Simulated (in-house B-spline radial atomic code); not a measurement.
Binding energies in U²⁸⁺

NIST's tabulated ground configuration is [Kr] 4d10 4f14 5s2 5p2; each binding energy is the energy of the ion with one electron taken from that subshell, relaxed, less that of the parent. Computed with a radial B-spline atomic code at the basis-set limit: Dirac-Hartree-Fock, average of configuration, Fermi nucleus of rms radius 5.8571 fm. Energies include first-order Breit, QED and recoil terms.

| subshell | X-ray name | binding energy (eV) | -ε (eV) | relaxation (eV) |
| --- | --- | --- | --- | --- |
| 1s | K | 116395 | 117220.0 | 89.2 |
| 2s | L1 | 22554.9 | 22705.1 | 48.1 |
| 3s | M1 | 6326.7 | 6371.1 | 22.2 |
| 3d3/2 | M4 | 4501.7 | 4534.2 | 24.1 |
| 3d5/2 | M5 | 4324.8 | 4353.7 | 23.1 |
| 4s | N1 | 2190.7 | 2202.0 | 5.5 |
| 4d3/2 | N4 | 1522.1 | 1528.5 | 4.8 |
| 4d5/2 | N5 | 1478.2 | 1483.6 | 4.4 |
| 4f5/2 | N6 | 1129.6 | 1134.9 | 5.2 |
| 4f7/2 | N7 | 1118.3 | 1123.2 | 5.0 |
| 5s | O1 | 984.9 | 987.3 | 0.6 |
| 5p | O2,3 | 872.1 | 873.7 | 0.5 |

Relaxation = -ε minus the binding energy without Breit, QED and recoil terms.

Problem. What does it cost to remove both a 3d5/2 and a 3d3/2 electron?

Solution. 8955.2 eV, which is 128.7 eV more than the two single binding energies together.

Problem. What does it cost to remove both a 2s and a 4d3/2 electron?

Solution. 24155 eV, which is 77.77 eV more than the two single binding energies together.

Problem. What does it cost to remove two 4d3/2 electrons?

Solution. 3103.4 eV, which is 59.24 eV more than the two single binding energies together.

Timing: 24 timed runs behind this needed 0.86 to 0.97 s of wall time each (median 0.92 s), on one thread (processor not recorded).
